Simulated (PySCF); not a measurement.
Molecule: `[GeH3][C]#C[SiH3]`, C₂H₆GeSi.

Geometry:
```csv
atom,x (Å),y (Å),z (Å)
Si1,2.441,-0.161,-0.105
C2,0.631,-0.037,0.162
C3,-0.577,0.043,0.340
Ge4,-2.455,0.164,0.625
H5,3.036,1.207,-0.128
H6,2.707,-0.840,-1.407
H7,3.055,-0.951,1.001
H8,-3.177,-0.380,-0.616
H9,-2.824,1.636,0.852
H10,-2.818,-0.672,1.860
```

Geometry PBE0-D3(BJ)/def2-SVP throughout; GIAO in PySCF, gas phase, one conformer, non-relativistic; equivalent atoms averaged; functional PBE0.

Question: How do the absolute shieldings σ depend on the basis set? (ppm; last column core-seconds on shared hosts with different chips, so compare them loosely)

Answer: 
| basis set | functions | Si1 | C2 | C3 | Ge4 | H5/H6/H7 | H8/H9/H10 | core-s |
| --- | --- | --- | --- | --- | --- | --- | --- | --- |
| STO-3G | 43 | 603.1 | 146.0 | 151.4 | 2202.1 | 30.60 | 30.63 | 3 |
| pcSseg-0 | 68 | 493.1 | 80.4 | 77.4 | 1818.6 | 28.53 | 28.26 | 3.6 |
| 6-31G | 70 | 512.4 | 95.7 | 92.4 | 1898.8 | 28.59 | 28.17 | 5.6 |
| 6-31G* | 90 | 483.0 | 93.7 | 90.0 | 1737.8 | 27.68 | 27.50 | 7 |
| cc-pVDZ | 103 | 508.8 | 92.2 | 87.2 | 1791.8 | 27.13 | 27.01 | 8.3 |
| def2-SVP | 108 | 509.3 | 90.4 | 85.8 | 1741.3 | 27.20 | 27.09 | 7.5 |
| pcSseg-1 | 129 | 448.8 | 72.6 | 68.5 | 1610.2 | 27.10 | 27.00 | 11 |
| aug-cc-pVDZ | 163 | 503.4 | 91.5 | 87.7 | 1769.5 | 27.07 | 26.94 | 13 |
| def2-TZVP | 183 | 427.9 | 76.0 | 71.8 | 1638.2 | 27.04 | 27.06 | 17 |
| cc-pVTZ | 221 | 447.9 | 77.3 | 73.0 | 1676.6 | 27.06 | 27.02 | 21 |
| pcSseg-2 | 262 | 439.3 | 69.4 | 64.8 | 1609.5 | 27.06 | 26.99 | 22 |

Question: Which nucleus moves most, in ppm?

Answer: Ge4 (germanium bonded to C, 3 H): from 1609.5 ppm with pcSseg-2 to 2202.1 ppm with STO-3G. The smallest spread is 3.56 ppm, at H5/H6/H7. Proton shifts span only some 12 ppm, so a few tenths of a ppm matter as much there as several ppm in carbon.

Question: Taking the largest basis, pcSseg-2 (262 functions), as the yardstick, rank the others by their worst heavy-atom deviation.

Answer: pcSseg-1 9.5 ppm (129 functions), def2-TZVP 28.6 ppm (183 functions), cc-pVTZ 67.1 ppm (221 functions), 6-31G* 128.3 ppm (90 functions), def2-SVP 131.8 ppm (108 functions), aug-cc-pVDZ 160.0 ppm (163 functions), cc-pVDZ 182.3 ppm (103 functions), pcSseg-0 209.1 ppm (68 functions), 6-31G 289.3 ppm (70 functions), STO-3G 592.6 ppm (43 functions).

Relativistic effects, spin–orbit coupling among them, are left out; they matter for Ge and for the light atoms bonded to it.

A small basis that lands close on one nucleus may do so by chance; judge by the trend and by all nuclei.

Hardware used for the timed runs behind this: one thread of Arm Neoverse V1 or Arm Neoverse V2 (where recorded). Some machines were shared with other jobs.
